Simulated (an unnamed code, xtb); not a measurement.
**Two structures of CH3AlCa**

Structure a is a singlet given by its coordinates and structure b is a triplet given by its coordinates. Both are gas-phase species (loosely bound parts included), relaxed with PBE0-D4/def2-TZVP.

a (Å):

```csv
atom,x (Å),y (Å),z (Å)
C,2.8371,1.2758,0.4614
Al,2.2377,0.4080,2.1514
Ca,3.7360,-2.8753,2.3588
H,2.4115,2.2795,0.3434
H,2.5432,0.6901,-0.4189
H,3.9293,1.3772,0.4257
```

Close contacts (Å): C1–Al2 1.99, Al2–Ca3 3.62, C1–H4 1.10, C1–H5 1.10, C1–H6 1.10.

b (Å):

| atom | x (Å) | y (Å) | z (Å) |
| --- | --- | --- | --- |
| C | 2.9164 | 1.3143 | 0.3507 |
| Al | 3.0018 | -0.2881 | 1.5062 |
| Ca | 3.1029 | -2.7363 | 3.1711 |
| H | 2.2211 | 2.0707 | 0.7269 |
| H | 2.5579 | 1.0114 | -0.6418 |
| H | 3.8947 | 1.7834 | 0.2087 |

Close contacts (Å): C1–Al2 1.98, Al2–Ca3 2.96, C1–H4 1.09, C1–H5 1.10, C1–H6 1.09.

Question: Estimate E(b) − E(a) at the level CCSD(T)/def2-TZVPP.

Answer: Calculated at CCSD(T)/def2-TZVPP: E(b) − E(a) = +11.2 kcal/mol, so structure a lies lower.

The same difference at several levels:

| level | geometry | E(b) − E(a) (kcal/mol) | departure from the last row (kcal/mol) | job, with rough time for the two |
| --- | --- | --- | --- | --- |
| PBE0-D4/def2-TZVP | PBE0-D4/def2-TZVP | +4.9 | −6.2 | optimisation, 4.2 min |
| HF/def2-TZVPP | PBE0-D4/def2-TZVP | −4.4 | −15.5 | part of the CCSD(T) run |
| MP2/def2-TZVPP | PBE0-D4/def2-TZVP | +10.1 | −1.0 | part of the CCSD(T) run |
| CCSD(T)/def2-TZVPP | PBE0-D4/def2-TZVP | +11.2 |  | single point, 95 s |

HF/def2-TZVPP puts the two in the other order. The largest departure from CCSD(T)/def2-TZVPP is that of HF/def2-TZVPP, 15.5 kcal/mol. Levels run at GFN2-xTB geometries aren't shown. The triplet state of b needn't be its ground state.

With harmonic frequencies from PBE0-D4/def2-TZVP (ideal gas, rigid rotor, one conformer each, 298.15 K, 1 atm): on the last row, ΔE + ΔZPE = +11.3, ΔH = +11.2, ΔG = +11.6 kcal/mol.

Open shells are spin-unrestricted. The correlated steps freeze 11 core orbitals; the last core shell of Ca is correlated, in a basis made for valence electrons. ΔG holds the spin degeneracy. Run with the unnamed code; the last row on 2 threads of Intel(R) Xeon(R) Processor @ 2.70GHz on a shared host.

Run times: 10 timed runs behind this (inputs of 6 atoms), on 2 threads of Intel Xeon at 2.7 GHz. The machines were shared with other jobs. The unnamed code was a development build.
